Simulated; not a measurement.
Kinetic energies: the exact non-interacting value of the Kohn-Sham orbitals and orbital-free approximations, as 100 (|E| - |E exact|)/|E exact|, negative where the magnitude is too small. Species: Tc [Kr] 4d5 5s2; Sn4+ [Kr] 4d10. All-electron calculation, non-relativistic Kohn-Sham, exchange-only B88, spin-polarised, spherical densities, point nucleus. Program: a radial shooting solver on a logarithmic mesh with Libxc functionals. Every spin shell is full or empty, so the densities are truly spherical. Functionals are evaluated on that one density, not self-consistently.

functional            Tc     Sn4+
exact (hartree)  4204.84  6019.71
Thomas-Fermi       -5.53    -5.29
TF + vW           +38.17   +36.29
LC94               +0.08    +0.07
revAPBEK           +0.34    +0.31
Perdew 92          -0.67    -0.66
Thakkar            -0.51    -0.57
PG1               +16.03   +15.10
DePristo-Kress     -0.06    -0.09
Ernzerhof          -0.37    -0.39

Run times: of two timed runs behind this, the shorter needed 0.17 s of wall time and the longer 0.2 s, on one thread (processor not recorded).
